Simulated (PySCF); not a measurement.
Gas-phase reaction: 3 CF3Br = 3 BrF + CF4 + 2 CF

Computed with PySCF and rigid-rotor harmonic-oscillator thermochemistry at 1 bar. † marks an energy on the PBE0/def2-TZVP geometry and frequencies; other levels use their own. Open shells (unrestricted): CF (multiplicity 2); the rest are closed-shell singlets. Spin-orbit splitting is ignored; it lowers the true energy and changes the entropy of CF. B3LYP is the form with VWN-RPA correlation. Br: all electrons, no relativistic terms.

PBE/def2-TZVP† gives ΔH°(298 K) = 1351 kJ.

Task: What do r2SCAN/def2-TZVP†, PBE0/def2-TZVP, B3LYP/def2-TZVP† give?

Result: r2SCAN/def2-TZVP†: 1394 kJ; PBE0/def2-TZVP: 1383 kJ; B3LYP/def2-TZVP†: 1278 kJ. For scale, ΔH°(298 K) is 1351 kJ at this level, 1351 kJ at ωB97M-V/def2-TZVP†, and runs from 1161 to 1585 kJ over the 20 levels computed.
